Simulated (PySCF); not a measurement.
## MP2, SCS-MP2 and SOS-MP2 from spin components

System: methylamine (CH5N), singlet, at a GFN2-xTB geometry. Level: PySCF with MP2/3-21G. Sums are taken with unrounded values, so a last digit can differ.

PySCF was given this input:
```python
from pyscf import gto, scf, mp

mol = gto.Mole()
mol.atom = '''
    C     0.06015742    0.70059241   -0.00131411
    N     0.03966195   -0.75172453    0.00299697
    H    -0.93451955    1.16943137   -0.01795391
    H    -0.46398692   -1.09295311    0.81518120
    H    -0.43905591   -1.09816464   -0.82195807
    H     0.58603787    1.04291425    0.88931393
    H     0.61294631    1.03728935   -0.87767727
'''
mol.basis = '3-21g'
mol.verbose = 4
mol.build()

mf = scf.RHF(mol)
mf.kernel()

pt = mp.MP2(mf, frozen=2)
pt.kernel()
print('E(MP2) = %.10f' % pt.e_tot)
mf.analyze()
```

It gave an SCF energy of -94.680028 Eh, a same-spin correlation energy of -0.040429 Eh and an opposite-spin one of -0.159613 Eh.

Task: Work out the MP2, SCS-MP2 (6/5 and 1/3) and SOS-MP2 (1.3 and 0) correlation and total energies.

Result: MP2: -0.159613 + (-0.040429) = -0.200043 Eh, total -94.880070 Eh, as the program printed. SCS-MP2: 1.2 × (-0.159613) + (-0.040429)/3 = -0.205012 Eh, total -94.885040 Eh. SOS-MP2: 1.3 × (-0.159613) = -0.207497 Eh, total -94.887525 Eh. Opposite spins carry 80 % of the MP2 correlation; same-spin pairs are already kept apart by exchange.
